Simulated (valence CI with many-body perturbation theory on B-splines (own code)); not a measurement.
Fl XI: fill in the table

Calculated by relativistic CI+MBPT: four valence electrons over a frozen Dirac-Fock core [Rn] 5f14, radial functions for each j: 9 s, 9 p, 10 d, 8 f, 5 g, 3 h, 1 i, with the one-electron correlation potential Σ1, the two-electron term Σ2, the three-electron term Σ3, Breit, model QED; selected CI, second order for the rest, scaled by the run's own slope (own B-spline code, finite nucleus).

No measured spectrum was set against this ion. As an estimate, terms of the open shell hold to 2 to 4 % of their energy, and close levels can change places. Core correlation moves these levels by up to 15000 cm⁻¹, and in measured spectra 5 to 20 % of such shifts remained as error; rates that hang on mixing are uncertain with them. The start configuration was taken from a lighter ion of the sequence.

| Level | E (cm⁻¹) |
| --- | --- |
| (6d3/2^4) J=0 | 0.0 |
| (6d3/2^3 6d5/2) J=1 | ? |
| (6d3/2^3 6d5/2) J=2 | ? |
| (6d3/2^3 6d5/2) J=4 | ? |
| (6d3/2^3 6d5/2) J=3 | 56403 |
| (6d3/2^2 6d5/2^2) J=0 [a] | ? |
| (6d3/2^2 6d5/2^2) J=2 [a] | 87860 |
| (6d3/2^2 6d5/2^2) J=4 [a] | 90274 |
| (6d3/2^2 6d5/2^2) J=3 [a] | 91458 |
| (6d3/2^2 6d5/2^2) J=5 | ? |
| (6d3/2^2 6d5/2^2) J=1 | 98687 |
| (6d3/2^2 6d5/2^2) J=6 | 100960 |
| (6d3/2^2 6d5/2^2) J=3 [b] | 104230 |
| (6d3/2^2 6d5/2^2) J=2 [b] | 104780 |
| (6d3/2^2 6d5/2^2) J=4 [b] | 105400 |
| (6d3/2^2 6d5/2^2) J=2 [c] | ? |
| (6d3/2^2 6d5/2^2) J=4 [c] | 122570 |
| (6d3/2^2 6d5/2^2) J=2 [d] | 133410 |
| (6d3/2 6d5/2^3) J=4 [a] | 140140 |
| (6d3/2 6d5/2^3) J=3 [a] | 140150 |

Levels are named by their leading jj configuration (3d3/2^4 stands for four electrons in 3d with j = 3/2), which in mixed levels can hold well under half, so a name can repeat and another be missing. Letters in brackets count levels of one name in rising energy.

Question: The levels stand in rising order. What does the calculation give for the missing energies?

Answer: (6d3/2^3 6d5/2) J=1 38269; (6d3/2^3 6d5/2) J=2 52099; (6d3/2^3 6d5/2) J=4 52336; (6d3/2^2 6d5/2^2) J=0 [a] 86838; (6d3/2^2 6d5/2^2) J=5 96929; (6d3/2^2 6d5/2^2) J=2 [c] 117860.

The run behind this took 5.8 min of wall time on one thread of Intel Xeon at 2.3 GHz. The host was shared, so the time is rough.
